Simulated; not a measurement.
Computed with an electronic-structure code on PBE0-D4/def2-TZVP structures; ΔE is electronic, products minus reactants. CCSD(T)/CBS is the MP2 limit (def2-TZVPP, def2-QZVPP) plus CCSD(T) − MP2 in def2-TZVPP, frozen cores. This one scheme is used for every species. Functionals use def2-TZVPP. B3LYP here is the variant with VWN-RPA as its local correlation; programs differ in this. One conformer a species, not always the lowest.

Consider the ligand exchange at the Si–C bond: `C#C[SiH2]CN` + PH₃ → `C#C[SiH2]P` + CH₃NH₂.

`C#C[SiH2]CN`:

```xyz
12

C     2.308   -1.422   -0.377
C     1.655   -0.444   -0.109
Si    0.607    1.006    0.284
C    -1.163    0.593   -0.192
N    -1.584   -0.631    0.474
H     2.896   -2.281   -0.611
H     0.728    1.292    1.734
H     1.098    2.170   -0.500
H    -1.787    1.425    0.155
H    -1.243    0.580   -1.291
H    -0.985   -1.405    0.214
H    -2.531   -0.882    0.220
```

PH₃:

Cartesian coordinates in Å:
```
P 0.394 -0.416 0.093
H 0.118 0.613 1.032
H -0.982 -0.688 -0.129
H 0.470 0.491 -0.996
```

`C#C[SiH2]P`:

Cartesian coordinates in Å:
```
C -1.051 -2.303 -0.221
C -0.303 -1.360 -0.153
Si 0.786 0.098 -0.045
P -0.479 1.930 -0.390
H -1.709 -3.141 -0.282
H 1.807 0.025 -1.121
H 1.467 0.083 1.274
H -1.071 1.860 0.899
H 0.553 2.809 0.039
```

CH₃NH₂:

Cartesian coordinates in Å:
```
C -0.018 -0.544 0.164
N -0.298 0.823 -0.241
H 1.048 -0.808 0.223
H -0.493 -1.234 -0.537
H -0.461 -0.729 1.144
H 0.096 1.013 -1.154
H 0.126 1.480 0.401
```

```
             level  ΔE (kJ/mol)  difference from CCSD(T)/CBS
            PBE-D4        -33.9                         -5.4
         r2SCAN-D4        -31.5                         -3.0
           PBE0-D4        -33.4                         -4.9
          B3LYP-D4        -28.1                          0.4
           ωB97X-V        -26.4                          2.1
           ωB97M-V        -23.9                          4.6
            B2PLYP        -28.5                          0.0
               PBE        -35.3                         -6.8
            r2SCAN        -32.2                         -3.7
              PBE0        -34.5                         -6.0
             B3LYP        -29.9                         -1.4
     HF/def2-TZVPP        -26.9                          1.6
    MP2/def2-TZVPP        -27.0                          1.5
SCS-MP2/def2-TZVPP        -25.7                          2.8
   CCSD/def2-TZVPP        -25.5                          3.0
CCSD(T)/def2-TZVPP        -26.1                          2.4
     HF/def2-QZVPP        -26.8                          1.7
    MP2/def2-QZVPP        -28.3                          0.2
SCS-MP2/def2-QZVPP        -27.1                          1.4
      HF/CBS(def2)        -26.8                          1.7
     MP2/CBS(def2)        -29.4                         -0.9
    CCSD/CBS(def2)        -27.9                          0.6
       CCSD(T)/CBS        -28.5                            0
```

Largest T1 diagnostic among the species: 0.014.

CCSD(T)/CBS has its own doubt, a few kJ/mol and more with outer-core shells, so smaller differences from it don't rank the levels.

Wall times of runs on species here (4 to 12 atoms): PBE-D4/def2-TZVPP single point (4 runs), 0.7 to 3.5 s each on 2 to 4 threads; B3LYP-D4/def2-TZVPP single point (4 runs), 0.85 to 6.5 s each on 2 to 4 threads; B97M-V/def2-TZVPP single point (3 runs), 2.4 to 15 s each on 2 threads; PBE0-D4/def2-TZVP relaxation (4 runs), 2.5 to 33 s each on 2 to 4 threads; MP2/def2-QZVPP single point (3 runs), 4.9 to 26 s each on 2 to 4 threads; CCSD(T)/def2-TZVPP single point (4 runs), 1 to 85 s each on 2 to 4 threads. They ran on Arm Neoverse V1 or Intel Xeon 6975P-C (where recorded). Some hosts were shared with other jobs. The program was a development build.
